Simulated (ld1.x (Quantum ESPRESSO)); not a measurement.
**Varying the PAW potential for Lu**

Base potential:

lutetium (Lu), PAW, made with ld1.x (Quantum ESPRESSO) 7.5 (PBE, scalar-relativistic). Core [Kr] 4d10, reference 4f14 5s2 5p6 5d1 6s0 6p0 (charge +2). Waves: 5s (bound): rcut 1.50, rcutus 1.90 bohr; 6s (bound, empty): rcut 1.50, rcutus 1.90 bohr; 5p (bound): rcut 1.80, rcutus 1.95 bohr; 6p (bound, empty): rcut 1.80, rcutus 1.95 bohr; 5d (bound): rcut 1.95, rcutus 2.45 bohr; 5d channel at 0.05 Ry: rcut 1.95, rcutus 2.45 bohr; 4f (bound): rcut 0.65, rcutus 0.80 bohr; 4f channel at -0.75 Ry: rcut 0.65, rcutus 0.80 bohr. Local part: all-electron potential smoothed inside 1.55 bohr (lloc = -1). Core correction: a·sin(br)/r model core, default radius (ld1.x builds one for every PAW set, though the input has nlcc=.false.). Augmentation charge: GAUSS, radius 0.70 bohr.

Cutoffs, loose and tight: the cutoffs (Ry, on a coarse ladder) from which the occupation-weighted sum of valence levels, in a spherical-Bessel basis at the reference potential, stays within 10 and 1 mRy of its value at 400 Ry. They do not see the model core or the augmentation charge, which bear on the density cutoff. Test errors are all-electron minus pseudo excitation energies from the reference, over the configurations 4f14 5s2 5p6 5d1 6s2 6p0; 4f14 5s2 5p6 5d1 6s1 6p0; 4f14 5s2 5p6 5d0 6s0 6p0; 4f14 5s2 5p6 5d1 6s1 6p1; 4f14 5s2 5p6 5d1.5 6s1.5 6p0; 4f14 5s2 5p6 5d2 6s1 6p0; 4f14 5s2 5p6 5d0 6s2 6p1. A dash means not determined; rows that change the core or the reference have their own tests.

Cutoffs are not given where the Bessel-basis levels miss the radial ones by over 6 mRy, ghosts where they miss by over 20 mRy; a channel whose overlap is not positive is not tested.

A file whose overlap is not positive is unfit for use, and its test errors describe a broken file.

```csv
change,outcome,"cutoff, loose","cutoff, tight",bound ghosts,largest test error (meV)
base,generated,over 300 Ry,over 300 Ry,none,test run stopped at test 1 of 7 (negative rho)
"all radii but the core radius scaled by about 0.77 (s 1.46, p 1.50, d 1.88, f 0.62 bohr, rcut 1.16/1.38/1.50/0.50); local potential all-electron potential smoothed inside 1.18 bohr (lloc = -1); augmentation GAUSS, radius 0.54 bohr",failed: new_paw_hamiltonian: negative rho,–,–,–,–
"all radii but the core radius scaled by about 0.83 (s 1.58, p 1.62, d 2.02, f 0.66 bohr, rcut 1.24/1.48/1.62/0.54); local potential all-electron potential smoothed inside 1.28 bohr (lloc = -1); augmentation GAUSS, radius 0.58 bohr",failed: new_paw_hamiltonian: negative rho,–,–,–,–
"all radii but the core radius scaled by about 0.90 (s 1.72, p 1.76, d 2.20, f 0.72 bohr, rcut 1.36/1.62/1.76/0.58); local potential all-electron potential smoothed inside 1.40 bohr (lloc = -1); augmentation GAUSS, radius 0.64 bohr","generated, overlap not positive",–,–,not determined (overlap not positive),+24
"all radii but the core radius scaled by about 1.08 (s 2.04, p 2.10, d 2.64, f 0.86 bohr, rcut 1.62/1.94/2.10/0.70); local potential all-electron potential smoothed inside 1.68 bohr (lloc = -1); augmentation GAUSS, radius 0.76 bohr","generated, overlap not positive",–,–,not determined (overlap not positive),test run stopped at test 1 of 7 (negative rho)
"all radii but the core radius scaled by about 1.16 (s 2.20, p 2.26, d 2.84, f 0.92 bohr, rcut 1.74/2.10/2.26/0.76); local potential all-electron potential smoothed inside 1.80 bohr (lloc = -1); augmentation GAUSS, radius 0.82 bohr","generated, overlap not positive",–,–,not determined (overlap not positive),test run stopped at test 1 of 7 (negative rho)
"all radii but the core radius scaled by about 1.22 (s 2.32, p 2.38, d 2.98, f 0.98 bohr, rcut 1.82/2.20/2.38/0.80); local potential all-electron potential smoothed inside 1.88 bohr (lloc = -1); augmentation GAUSS, radius 0.86 bohr","generated, overlap not positive",–,–,not determined (overlap not positive),test run stopped at test 1 of 7 (negative rho)
"all radii but the core radius scaled by about 1.31 (s 2.48, p 2.56, d 3.20, f 1.04 bohr, rcut 1.96/2.36/2.56/0.86); local potential all-electron potential smoothed inside 2.02 bohr (lloc = -1); augmentation GAUSS, radius 0.92 bohr","generated, overlap not positive",–,–,not determined (overlap not positive),test run stopped at test 1 of 7 (negative rho)
```

(1) What comes out with this change to the base: all radii but the core radius scaled by about 1.37 (s 2.60, p 2.66, d 3.34, f 1.10 bohr, rcut 2.04/2.46/2.66/0.88); local potential all-electron potential smoothed inside 2.12 bohr (lloc = -1); augmentation GAUSS, radius 0.96 bohr?

Results:

(1) outcome: generated; cutoff, loose: 180 Ry; cutoff, tight: 260 Ry; bound ghosts: none; largest test error (meV): test run stopped at test 1 of 7 (negative rho).

Reading the sweep of the scale of all radii but the core radius (base = 1) (base included, trends over the rows without a ghost): The generation fails at 0.77, 0.83.

Time and hardware: 9 timed runs behind this (2 unconverged or failed) lasted 0.46 to 6 s of wall time each (median 2.7 s), on one thread (processor not recorded).
